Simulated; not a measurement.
# Nudged elastic band run: C4H13AlSi

input.yaml

```yaml
crystal:
  periodic: [false, false, false]
  atoms:
    - { symbol: C, position_ang: [0.083024, 0.721652, -2.290963] }
    - { symbol: C, position_ang: [1.041657, -0.281147, -1.613481] }
    - { symbol: Al, position_ang: [0.622474, -0.844123, 0.259267] }
    - { symbol: C, position_ang: [1.642384, -2.365086, 1.03641] }
    - { symbol: Si, position_ang: [-1.152073, 0.239638, 1.629813] }
    - { symbol: C, position_ang: [-1.758233, 1.99109, 1.070153] }
    - { symbol: H, position_ang: [0.400426, 0.963828, -3.314526] }
    - { symbol: H, position_ang: [-0.937962, 0.324059, -2.354862] }
    - { symbol: H, position_ang: [0.028065, 1.665674, -1.735171] }
    - { symbol: H, position_ang: [2.066671, 0.129573, -1.604989] }
    - { symbol: H, position_ang: [1.116275, -1.200718, -2.218156] }
    - { symbol: H, position_ang: [1.808813, -2.248298, 2.114963] }
    - { symbol: H, position_ang: [2.617011, -2.489858, 0.54596] }
    - { symbol: H, position_ang: [1.08467, -3.30487, 0.897263] }
    - { symbol: H, position_ang: [-0.701433, 0.344713, 3.072633] }
    - { symbol: H, position_ang: [-2.365635, -0.669534, 1.682145] }
    - { symbol: H, position_ang: [-0.93271, 2.71059, 1.082131] }
    - { symbol: H, position_ang: [-2.164151, 1.953398, 0.05426] }
    - { symbol: H, position_ang: [-2.541072, 2.355021, 1.743649] }
basis:
  gaussian: { orbitals: "6-31G" }
hamiltonian:
  xc: b3lyp
neb:
  order_check: false
  images: 5
  f_tol: 0.05
  max_iterations: 38
  initial_path: idpp
  final_atoms:
    - { symbol: C, position_ang: [0.57625529, 1.04197956, -2.09951138] }
    - { symbol: C, position_ang: [0.79105309, -0.43283411, -1.69233277] }
    - { symbol: Al, position_ang: [0.55611981, -0.88050144, 0.24349092] }
    - { symbol: C, position_ang: [1.56903881, -2.42155342, 0.98839373] }
    - { symbol: Si, position_ang: [-0.94810345, 0.42761409, 1.73565505] }
    - { symbol: C, position_ang: [-2.19788004, 1.63893027, 0.8878957] }
    - { symbol: H, position_ang: [0.71195453, 1.19131959, -3.17945505] }
    - { symbol: H, position_ang: [-0.43360244, 1.38728051, -1.84704038] }
    - { symbol: H, position_ang: [1.28424769, 1.70960888, -1.59153442] }
    - { symbol: H, position_ang: [1.79607585, -0.76725047, -1.99502335] }
    - { symbol: H, position_ang: [0.09441992, -1.07492792, -2.26031029] }
    - { symbol: H, position_ang: [1.20574013, -2.73870807, 1.97214303] }
    - { symbol: H, position_ang: [2.63235089, -2.15879001, 1.09572023] }
    - { symbol: H, position_ang: [1.52384565, -3.28497462, 0.31011675] }
    - { symbol: H, position_ang: [-0.11713171, 1.23510214, 2.71447916] }
    - { symbol: H, position_ang: [-1.74438432, -0.5174959, 2.61302565] }
    - { symbol: H, position_ang: [-1.66605385, 2.40153881, 0.30984851] }
    - { symbol: H, position_ang: [-2.86438716, 1.09730123, 0.20838394] }
    - { symbol: H, position_ang: [-2.8113577, 2.14196289, 1.64255396] }
```

Launched with:

```bash
$ dft run input.yaml --threads 1 --pin off --max-ram 2048MiB --backend cpu --events-out ev --progress --plain --runs-dir out
```

Output, in part (warnings, iteration lines, the closing report on the highest movable image, with atoms numbered from 0):

```
NEB end point (image 0): max|allowed force component| = 2.467e-2 eV/Å (the criterion of neb.relax_end_points is 1.000e-2)
NEB end point (image 6): max|allowed force component| = 4.192e-3 eV/Å (the criterion of neb.relax_end_points is 1.000e-2)
NEB iter   1: max|band force component| = 5.826e-1 eV/Å  barrier→ = 0.0466 eV  barrier← = 0.0427 eV  Δτ_max = 0.0561 Å  (173 SCF iters)
NEB iter   2: max|band force component| = 1.592e-1 eV/Å  barrier→ = 0.0111 eV  barrier← = 0.0072 eV  CI = image 3  Δτ_max = 0.0283 Å  (117 SCF iters)
NEB iter   3: max|band force component| = 8.355e-2 eV/Å  barrier→ = 0.0042 eV  barrier← = 0.0002 eV  CI = image 4  Δτ_max = 0.0069 Å  (115 SCF iters)
NEB iter   4: max|band force component| = 3.557e-2 eV/Å  barrier→ = 0.0038 eV  barrier← = -0.0001 eV  CI = image 4  Δτ_max = 0.0000 Å  (229 SCF iters)
Total energy: -18833.63838602 eV, -692.1234447876 hartree
Atom 0 at     0.531990     1.103634    -2.068104 Å, force     0.009800    -0.032262     0.002443 eV/Å
Atom 1 at     1.079570    -0.258555    -1.587665 Å, force    -0.000176     0.023578    -0.027384 eV/Å
Atom 2 at     0.616886    -0.841793     0.267710 Å, force    -0.005443     0.001053     0.009883 eV/Å
Atom 3 at     1.651751    -2.349813     1.048347 Å, force     0.008079    -0.019870     0.010862 eV/Å
Atom 4 at    -1.195074     0.196054     1.622977 Å, force    -0.001432    -0.000833     0.007974 eV/Å
Atom 5 at    -2.257447     1.590783     0.804000 Å, force     0.000269    -0.000375    -0.000458 eV/Å
Atom 6 at     0.835361     1.323947    -3.100875 Å, force    -0.002625     0.003623     0.002297 eV/Å
Atom 7 at    -0.563939     1.131448    -2.037042 Å, force    -0.002515     0.003555     0.001616 eV/Å
Atom 8 at     0.894965     1.928195    -1.441689 Å, force    -0.001597     0.006613     0.002453 eV/Å
Atom 9 at     2.178837    -0.275093    -1.673249 Å, force    -0.004687    -0.000257     0.003916 eV/Å
Atom 10 at     0.735002    -1.056965    -2.269041 Å, force     0.001558     0.001946     0.005362 eV/Å
Atom 11 at     1.350603    -2.593915     2.073271 Å, force    -0.000077     0.003819    -0.007369 eV/Å
Atom 12 at     2.726684    -2.117670     1.057115 Å, force    -0.004894     0.001205    -0.001257 eV/Å
Atom 13 at     1.530379    -3.256617     0.437319 Å, force     0.000382     0.005652    -0.000575 eV/Å
Atom 14 at    -0.604604     0.756098     2.902846 Å, force    -0.000352     0.000883    -0.002642 eV/Å
Atom 15 at    -2.143292    -0.888988     2.095625 Å, force     0.000848     0.001586    -0.000591 eV/Å
Atom 16 at    -1.626482     2.434219     0.506016 Å, force    -0.000003     0.001681    -0.003437 eV/Å
Atom 17 at    -2.769318     1.215175    -0.088101 Å, force    -0.000675     0.000972    -0.002911 eV/Å
Atom 18 at    -3.013671     1.955456     1.507040 Å, force     0.003539    -0.002568    -0.000185 eV/Å
Dipole moment:     0.124487    -0.019629    -0.213361 e Å
```

The run converged. The highest image is an end point: on this band no image between the ends rises above it. Limits of this set-up: no polarisation functions.

Final band (atoms are numbered from 1 in the order of the input):

```csv
image,path coordinate (Å),energy (kJ/mol),dihedral Si5–Al3–C4–H14 (°)
0,0.00,0.0,84
1,0.62,0.1,92
2,1.23,0.3,101
3,1.85,0.4,110
4,2.46,0.4,119
5,3.08,0.3,128
6,3.70,0.4,136
```

The run took 5.6 min on 1 thread of Arm Neoverse N1 (shared host), peak memory 0.24 GiB.
